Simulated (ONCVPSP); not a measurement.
Cs (Z = 55): ONCV pseudisation with LDA (Perdew-Zunger), non-relativistic reference atom.

* Element: caesium (Cs)
* Generator: ONCVPSP 4.0.1
* Type: optimised norm-conserving Vanderbilt (ONCV)
* Functional: LDA (Perdew-Zunger)
* Relativity: non-relativistic
* Frozen core: [Xe]
* Valence charge: 1
* Reference configuration: 6s0.75 6p0.25
* Partial waves: 6s: rc 4.00 bohr, ncon 4, nbas 9, qcut 2.1 1/bohr, 2 projectors, debl 0.6 Ha; 6p: rc 4.00 bohr, ncon 3, nbas 6, qcut 2.1 1/bohr, 2 projectors, debl 2.1 Ha; d scattering state at 0.04 Ha: rc 3.80 bohr, ncon 5, nbas 8, qcut 2.9 1/bohr, 1 projector; f scattering state at 0.11 Ha: rc 3.05 bohr, ncon 4, nbas 8, qcut 3.2 1/bohr, 1 projector
* Local potential: polynomial inside 2.80 bohr (lpopt 5, dvloc0 2 Ha)
* Core correction: Teter function, fcfact 4.25, rcfact 1.55

All-electron outer shells of the reference configuration (LDA (Perdew-Zunger), non-relativistic, ld1.x):

```csv
shell,level (eV),outermost node (bohr),outermost maximum (bohr)
5p,-14.02,0.90,1.79
6s,-2.29,2.19,4.80
6p,-0.99,2.62,6.64
```

(1) Does this generation succeed?

Results:

(1) No. ONCVPSP 4.0.1 stopped with "ERROR pspot: first pseudo wave function has node, program will stop": the optimised pseudo-wave of the first projector has a node, so the radial equation cannot be inverted for a potential. It happened in the s channel.

Time and hardware: the ONCVPSP run behind this lasted 0.49 s of wall time on one thread (processor not recorded).
